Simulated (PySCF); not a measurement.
C6H11O, doublet (typed; the unrestricted solution is spin-contaminated), geometry from GFN2-xTB; MP2/STO-3G (PySCF).

Starting point, a job that works:

Input for PySCF:
```python
from pyscf import gto, scf, mp

mol = gto.Mole()
mol.atom = '''
    C     2.60423176    0.33635891    0.05323428
    C     1.10189395    0.38857199   -0.14924436
    O     0.58136651    1.27535649   -0.82533839
    C     0.36960332   -0.65328583    0.49653966
    C    -1.10381958   -0.78926990    0.42853014
    C    -1.78452478    0.45912274    1.01658283
    C    -1.55824848   -0.96881142   -1.03054797
    H     2.83987765    0.40174858    1.11345036
    H     2.99914451   -0.60331730   -0.32744334
    H     3.07334498    1.16352505   -0.47188584
    H     0.93211658   -1.37918821    1.06505449
    H    -1.41296575   -1.66713180    1.00669375
    H    -1.48777751    1.33678686    0.45043251
    H    -1.49715983    0.59434608    2.05687647
    H    -2.86445073    0.34676741    0.96240903
    H    -2.64011804   -1.06890145   -1.06713784
    H    -1.25954747   -0.10347659   -1.61437395
    H    -1.10821358   -1.86012945   -1.46193595
'''
mol.basis = 'sto-3g'
mol.spin = 1
mol.verbose = 4
mol.build()

mf = scf.UHF(mol)
mf.kernel()

pt = mp.MP2(mf)
pt.kernel()
print('E(MP2) = %.10f' % pt.e_tot)
```

It converges to -304.97954 Eh.

Edit:
```diff
+H     0.93211658   -1.37918821    1.06505449
```

Task: Predict the outcome of the edited job.

Result: The line of atom 11 was pasted twice. The program stops before any SCF cycle: `RuntimeError: Electron number 56 and spin 1 are not consistent`.

Edit:
```diff
 mf = scf.UHF(mol)
+mf.max_cycle = 4
 mf.kernel()
```

Task: Predict the outcome of the edited job.

Result: max_cycle is too small for the SCF. The run doesn't converge: `SCF not converged.`.

Edit:
```diff
 mol.basis = 'sto-3g'
-mol.spin = 1
 mol.build()
```

Task: What happens when this is run?

Result: spin was left out for an open shell. The program stops before any SCF cycle: `RuntimeError: Electron number 55 and spin 0 are not consistent`.

Edit:
```diff
 mol.atom = '''
-    C     2.60423176    0.33635891    0.05323428
-    C     1.10189395    0.38857199   -0.14924436
-    O     0.58136651    1.27535649   -0.82533839
-    C     0.36960332   -0.65328583    0.49653966
-    C    -1.10381958   -0.78926990    0.42853014
-    C    -1.78452478    0.45912274    1.01658283
-    C    -1.55824848   -0.96881142   -1.03054797
-    H     2.83987765    0.40174858    1.11345036
-    H     2.99914451   -0.60331730   -0.32744334
-    H     3.07334498    1.16352505   -0.47188584
-    H     0.93211658   -1.37918821    1.06505449
-    H    -1.41296575   -1.66713180    1.00669375
-    H    -1.48777751    1.33678686    0.45043251
-    H    -1.49715983    0.59434608    2.05687647
-    H    -2.86445073    0.34676741    0.96240903
-    H    -2.64011804   -1.06890145   -1.06713784
-    H    -1.25954747   -0.10347659   -1.61437395
-    H    -1.10821358   -1.86012945   -1.46193595
+C     4.92128479    0.63562622    0.10059821
+C     2.08227778    0.73429464   -0.28203097
+O     1.09862348    2.41007448   -1.55966352
+C     0.69844905   -1.23453130    0.93832397
+C    -2.08591670   -1.49150395    0.80980460
+C    -3.37226310    0.86761624    1.92106313
+C    -2.94466286   -1.83078825   -1.94745342
+H     5.36659099    0.75919479    2.10411623
+H     5.66756173   -1.14010446   -0.61877823
+H     5.80778030    2.19874368   -0.89173500
+H     1.76144505   -2.60628799    2.01266129
+H    -2.67011829   -3.15042252    1.90237548
+H    -2.81149203    2.52616105    0.85119408
+H    -2.82922204    1.12315131    3.88693320
+H    -5.41302738    0.65529543    1.81868949
+H    -4.98910003   -2.01993099   -2.01659825
+H    -2.38019976   -0.19554242   -3.05072463
+H    -2.09422015   -3.51513522   -2.76265856
 '''
```

Task: What happens when this is run?

Result: Coordinates in bohr were typed where the program reads ångström. The run doesn't converge: `SCF not converged.`.
